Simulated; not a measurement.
Neutral nobelium, 102 electrons, occupied as [Rn] 5f14 6d1 7s1 (not the ground configuration). All-electron calculation, scalar-relativistic Kohn-Sham, BLYP, spin-polarised, spherical densities, finite nucleus; open shells are filled with parallel spins first (spin-orbit coupling, left out, can overturn this in heavy ions); Fermi nuclear charge, rms radius 5.9 fm (estimated from 0.836 A^(1/3) + 0.57 fm). Program: a radial shooting solver on a logarithmic mesh with Libxc functionals.

Normalised radial functions P(r) = r R(r), r in bohr:

r,6s down,5f down,6d up
0.002579,0.1443,0.0000,0.0001
0.003609,0.1532,0.0000,0.0002
0.005011,0.1489,0.0000,0.0005
0.007011,0.1225,0.0001,0.0011
0.009733,0.0667,0.0002,0.0024
0.01362,-0.0239,0.0008,0.0055
0.01891,-0.1310,0.0025,0.0116
0.02646,-0.2145,0.0076,0.0232
0.03673,-0.1981,0.0216,0.0418
0.05139,-0.0264,0.0577,0.0657
0.07135,0.2217,0.1348,0.0810
0.09984,0.2975,0.2765,0.0621
0.1386,-0.0093,0.4558,-0.0078
0.1939,-0.4061,0.5639,-0.0945
0.2692,-0.2128,0.4073,-0.0960
0.3767,0.4637,-0.1038,0.0346
0.523,0.4853,-0.7172,0.1631
0.7318,-0.4272,-1.0484,0.1104
1.016,-1.0812,-0.9477,-0.1060
1.422,-0.8849,-0.6316,-0.3281
1.973,-0.3849,-0.3427,-0.4454
2.762,-0.0873,-0.1528,-0.4675
3.834,-0.0099,-0.0579,-0.4246
5.364,-0.0004,-0.0166,-0.3315
7.447,0.0000,-0.0035,-0.2202
10.42,0.0000,-0.0004,-0.1176
14.47,0.0000,0.0000,-0.0487

6s down: eigenvalue -63.584 eV, 5 radial nodes at r = 0.0126, 0.0533, 0.138, 0.300, 0.637 bohr, <r> = 1.21 bohr, 90 % of the charge inside 1.72 bohr. 5f down: eigenvalue -5.744 eV, 1 radial node at r = 0.356 bohr, <r> = 1.06 bohr, 90 % of the charge inside 1.71 bohr. 6d up: eigenvalue -0.707 eV, 3 radial nodes at r = 0.135, 0.351, 0.879 bohr, <r> = 4.40 bohr, 90 % of the charge inside 7.76 bohr.

The calculation behind this took 0.54 s of wall time on one thread (processor not recorded).
